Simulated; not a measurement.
Problem. Coulomb parameter of the 5f shell of neutral berkelium in the model configuration [Rn] 5f8 7s2 7p1, as a second difference U = [E(n + 0.25) + E(n - 0.25) - 2 E(n)] / (0.25)^2 with all orbitals relaxed. "Bare": the charge of the atom changes with n. "Screened": the 7p shell takes up the change at fixed total charge, which measures U(5f,5f) + U(7p,7p) - 2 U(5f,7p). Method: scalar-relativistic Kohn-Sham, LDA (Slater exchange, Perdew-Wang correlation), spin-unpolarised, spherical densities, finite nucleus; Fermi nuclear charge, rms radius 5.82 fm (estimated from 0.836 A^(1/3) + 0.57 fm); computed with a radial shooting solver on a logarithmic mesh with Libxc functionals. Estimate both.

Solution. U(bare) = 11.432 eV, U(screened by 7p) = 5.973 eV, against the Slater integral F0(5f,5f) = 21.133 eV with frozen orbitals. The step up makes a negative ion, whose loosely bound charge lowers the bare value.

Time and hardware: 5 timed runs behind this took 0.25 s of wall time each, on one thread (processor not recorded).
